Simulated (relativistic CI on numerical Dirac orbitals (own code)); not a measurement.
# Electric-dipole lines of Mt³⁵⁺

Method of calculation: Dirac-Coulomb-Breit CI, separate exchange-only KLI orbitals for each configuration, model QED, unscaled Slater integrals (own radial code, finite nucleus).

Configuration list (outside the closed core [Kr] 4d10 4f14): 5s2.5p6.5d6, 5s2.5p6.5d5.5f, 5s2.5p5.5d7, 5s2.5p4.5d8, 5s2.5p6.5d5.5g, 5s2.5p6.5d5.6s, 5s.5p6.5d7, 5s2.5p6.5d4.5f.6s, 5s2.5p6.5d5.6p, 5s2.5p6.5d4.6s2, 5p6.5d8, 5s2.5p6.5d5.6d, 5s2.5p6.5d5.7s, 5s.5p6.5d6.6s, 5s.5p6.5d5.6s2, 5p6.5d7.6s. Levels of other configurations are missing.

| λ vac (Å) | Lower | Upper | A (s⁻¹) | log gf | S velocity/length |
| --- | --- | --- | --- | --- | --- |
| 57.650 | 5s2.5p6.5d6 5D_3 [4] | 5s2.5p6.5d5.5f 3F°_4 [170] | 1.46e+11 | -0.18 | 0.65 |
| 57.936 | 5s2.5p6.5d6 5D_4 [5] | 5s2.5p6.5d5.5f 3G°_5 [168] | 1.86e+11 | 0.01 | 0.66 |
| 58.320 | 5s2.5p6.5d6 5D_3 [4] | 5s2.5p6.5d5.5f 3F°_4 [162] | 3.46e+11 | 0.20 | 0.65 |
| 58.458 | 5s2.5p6.5d6 5D_4 [5] | 5s2.5p6.5d5.5f 3F°_4 [162] | 1.98e+11 | -0.04 | 0.63 |
| 58.534 | 5s2.5p6.5d6 3P_1 [12] | 5s2.5p6.5d5.5f 3F°_2 [190] | 3.51e+11 | -0.05 | 0.64 |
| 58.718 | 5s2.5p6.5d6 3G_5 [7] | 5s2.5p6.5d5.5f 3I°_6 [169] | 2.67e+11 | 0.25 | 0.63 |
| 58.730 | 5s2.5p6.5d6 3G_5 [7] | 5s2.5p6.5d5.5f 3G°_5 [168] | 3.03e+11 | 0.24 | 0.66 |
| 58.753 | 5s2.5p6.5d6 3F_3 [15] | 5s2.5p6.5d5.5f 3G°_3 [191] | 3.07e+11 | 0.05 | 0.69 |
| 58.802 | 5s2.5p6.5d6 3F_2 [9] | 5s2.5p6.5d5.5f 3D°_2 [171] | 2.88e+11 | -0.13 | 0.67 |
| 58.830 | 5s2.5p6.5d6 3H_6 [8] | 5s2.5p6.5d5.5f 3I°_6 [169] | 2.31e+11 | 0.19 | 0.65 |
| 58.843 | 5s2.5p6.5d6 3H_6 [8] | 5s2.5p6.5d5.5f 3G°_5 [168] | 1.95e+11 | 0.05 | 0.63 |
| 58.912 | 5s2.5p6.5d6 5D_3 [4] | 5s2.5p6.5d5.5f 3D°_3 [156] | 2.68e+11 | -0.01 | 0.64 |
| 58.928 | 5s2.5p6.5d6 5D_4 [5] | 5s2.5p6.5d5.5f 3G°_5 [160] | 1.31e+11 | -0.12 | 0.63 |
| 58.942 | 5s2.5p6.5d6 3D_2 [13] | 5s2.5p6.5d5.5f 3F°_3 [185] | 3.20e+11 | 0.07 | 0.64 |
| 59.052 | 5s2.5p6.5d6 5D_4 [5] | 5s2.5p6.5d5.5f 3D°_3 [156] | 2.18e+11 | -0.10 | 0.64 |
| 59.121 | 5s2.5p6.5d6 3F_3 [15] | 5s2.5p6.5d5.5f 3F°_2 [183] | 4.09e+11 | 0.03 | 0.63 |
| 59.206 | 5s2.5p6.5d6 3D_3 [10] | 5s2.5p6.5d5.5f 3F°_4 [170] | 3.22e+11 | 0.18 | 0.65 |
| 59.308 | 5s2.5p6.5d6 5D_4 [5] | 5s2.5p6.5d5.5f 3G°_5 [150] | 8.56e+10 | -0.30 | 0.65 |
| 59.366 | 5s2.5p6.5d6 1G_4 [14] | 5s2.5p6.5d5.5f 3I°_5 [181] | 3.73e+11 | 0.34 | 0.65 |
| 59.401 | 5s2.5p6.5d6 3D_3 [10] | 5s2.5p6.5d5.5f 3F°_2 [167] | 2.81e+11 | -0.13 | 0.61 |
| 59.409 | 5s2.5p6.5d6 1G_4 [14] | 5s2.5p6.5d5.5f 3G°_3 [180] | 2.54e+11 | -0.03 | 0.64 |
| 59.545 | 5s2.5p6.5d6 3F_2 [9] | 5s2.5p6.5d5.5f 1F°_3 [165] | 1.57e+11 | -0.23 | 0.64 |
| 59.560 | 5s2.5p6.5d6 3H_6 [8] | 5s2.5p6.5d5.5f 3K°_7 [161] | 4.00e+11 | 0.50 | 0.65 |
| 59.564 | 5s2.5p6.5d6 5D_1 [6] | 5s2.5p6.5d5.5f 5F°_2 [149] | 2.48e+11 | -0.18 | 0.68 |
| 59.588 | 5s2.5p6.5d6 3F_4 [1] | 5s2.5p6.5d5.5f 3G°_5 [56] | 3.57e+11 | 0.32 | 0.65 |
| 59.724 | 5s2.5p6.5d6 3D_3 [10] | 5s2.5p6.5d5.5f 1F°_3 [165] | 1.58e+11 | -0.23 | 0.67 |
| 59.824 | 5s2.5p6.5d6 3G_5 [7] | 5s2.5p6.5d5.5f 5H°_6 [158] | 1.36e+11 | -0.02 | 0.68 |
| 59.867 | 5s2.5p6.5d6 3H_6 [8] | 5s2.5p6.5d5.5f 3G°_5 [160] | 3.10e+11 | 0.26 | 0.61 |
| 59.894 | 5s2.5p6.5d6 1G_4 [14] | 5s2.5p6.5d5.5f 3H°_4 [175] | 1.59e+11 | -0.11 | 0.66 |
| 59.908 | 5s2.5p6.5d6 3D_3 [10] | 5s2.5p6.5d5.5f 3G°_3 [163] | 1.60e+11 | -0.22 | 0.72 |
| 59.925 | 5s2.5p6.5d6 3G_5 [7] | 5s2.5p6.5d5.5f 3F°_4 [154] | 2.03e+11 | -0.01 | 0.60 |
| 59.941 | 5s2.5p6.5d6 3H_6 [8] | 5s2.5p6.5d5.5f 5H°_6 [158] | 1.68e+11 | 0.07 | 0.63 |
| 59.999 | 5s2.5p6.5d6 3G_5 [7] | 5s2.5p6.5d5.5f 3F°_4 [152] | 1.02e+11 | -0.30 | 0.61 |
| 60.016 | 5s2.5p6.5d6 3P_2 [2] | 5s2.5p6.5d5.5f 3G°_3 [57] | 3.03e+11 | 0.06 | 0.67 |
| 60.034 | 5s2.5p6.5d6 3P_0 [3] | 5s2.5p6.5d5.5f 3D°_1 [58] | 2.95e+11 | -0.32 | 0.68 |
| 60.225 | 5s2.5p6.5d6 3P_2 [2] | 5s2.5p6.5d5.5f 3D°_2 [55] | 3.14e+11 | -0.07 | 0.61 |
| 60.552 | 5s2.5p6.5d6 3G_5 [7] | 5s2.5p6.5d5.5f 3G°_5 [143] | 1.18e+11 | -0.15 | 0.65 |
| 60.672 | 5s2.5p6.5d6 3H_6 [8] | 5s2.5p6.5d5.5f 3G°_5 [143] | 1.16e+11 | -0.15 | 0.61 |
| 60.754 | 5s2.5p6.5d6 3F_4 [1] | 5s2.5p6.5d5.5f 3F°_4 [54] | 2.79e+11 | 0.14 | 0.69 |
| 61.080 | 5s2.5p6.5d6 3G_5 [7] | 5s2.5p6.5d5.5f 3F°_4 [138] | 1.02e+11 | -0.29 | 0.62 |
| 61.290 | 5s2.5p6.5d6 5D_4 [5] | 5s2.5p5.5d7 3G°_3 [124] | 1.20e+11 | -0.32 | 0.64 |
| 61.420 | 5s2.5p6.5d6 3P_2 [2] | 5s2.5p5.5d7 3P°_1 [53] | 2.30e+11 | -0.41 | 0.81 |
| 61.779 | 5s2.5p6.5d6 3F_4 [1] | 5s2.5p5.5d7 3D°_3 [50] | 2.63e+11 | 0.02 | 0.64 |
| 62.061 | 5s2.5p6.5d6 3F_4 [1] | 5s2.5p5.5d7 3D°_3 [49] | 9.40e+10 | -0.42 | 0.47 |
| 62.990 | 5s2.5p6.5d6 3F_4 [1] | 5s2.5p5.5d7 3F°_4 [48] | 5.72e+10 | -0.51 | 0.95 |

Terms are leading LS components. Brackets give the number of a level in order of energy, since labels repeat. The list gives strong lines, with weight on those to low levels, among the lowest 200 of 2842 levels, so that lines to higher ones, which can be the strongest, are missing. Levels whose partners in the same complex of configurations lie outside the list can be far off, and so can their lines. Rates are taken at the computed energies, electric ones in the length gauge. A velocity-to-length ratio far from 1 marks an uncertain rate.

At this charge energies of transitions that change n are usually good to better than 1 %, and those within a shell (Δn = 0) to a few per cent. Terms inside the open d or f shell come out 10 to 20 % too wide with unscaled integrals.

LS names give the leading component of a level, which can be under half, so a name can repeat, a term be missing and a line seem to break the LS rules.

The calculation behind this needed 2.7 s on one thread (processor not recorded).
